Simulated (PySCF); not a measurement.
**How methods differ on the excitation energy of At²⁺**

At²⁺ [Xe] 4f14 5d10 6s2 6p3 (4S) → At²⁺ [Xe] 4f14 5d10 6s1 6p3 7s1 (6S), as a difference of total energies. Computed with PySCF 2.14 in aug-cc-pVTZ-PP with ECP60MDF (6s5p4d2f, 55 functions), with scalar relativity through the core potential. Correlated levels: valence: 5s2 5p6 5d10 frozen. The calculations carry no spin-orbit coupling.

```csv
method,excitation energy (eV)
UHF,22.870
MP2 (valence),23.620
SCS-MP2 (valence),24.014
CCSD (valence),23.720
CCSD(T) (valence),23.742
```

How much does correlation contribute at CCSD(T) (valence)?

23.742 − (22.870) = 0.872 eV, measured against UHF.

Spin-orbit coupling is strong in these open shells (close to jj coupling). The scalar numbers leave it out and a first-order estimate fails, so it can dominate the gap to the real levels.

The promoted electron is Rydberg-like, and one or two diffuse shells describe it only roughly, which tends to raise the upper state.
